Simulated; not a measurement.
Species: No. Configuration: [Rn] 5f14 7s2. All-electron calculation, Dirac Kohn-Sham, LDA (Slater exchange, Perdew-Wang correlation), spin-unpolarised, spherical densities, finite nucleus; Fermi nuclear charge, rms radius 5.9 fm (estimated from 0.836 A^(1/3) + 0.57 fm). Program: a radial shooting solver on a logarithmic mesh with Libxc functionals.

X-ray form factor f0, the Fourier transform of the density (f0(0) = 102):

| sin(theta)/lambda (1/angstrom) | f0 (electrons) |
|---|---|
| 0.05 | 100.539 |
| 0.1 | 96.956 |
| 0.15 | 92.463 |
| 0.2 | 87.646 |
| 0.25 | 82.744 |
| 0.3 | 77.943 |
| 0.4 | 69.176 |
| 0.5 | 61.849 |
| 0.6 | 55.850 |
| 0.8 | 46.744 |
| 1 | 40.134 |
| 1.25 | 33.884 |
| 1.5 | 28.864 |
| 2 | 21.145 |

Run time: the run behind this took 0.29 s of wall time on one thread (processor not recorded).
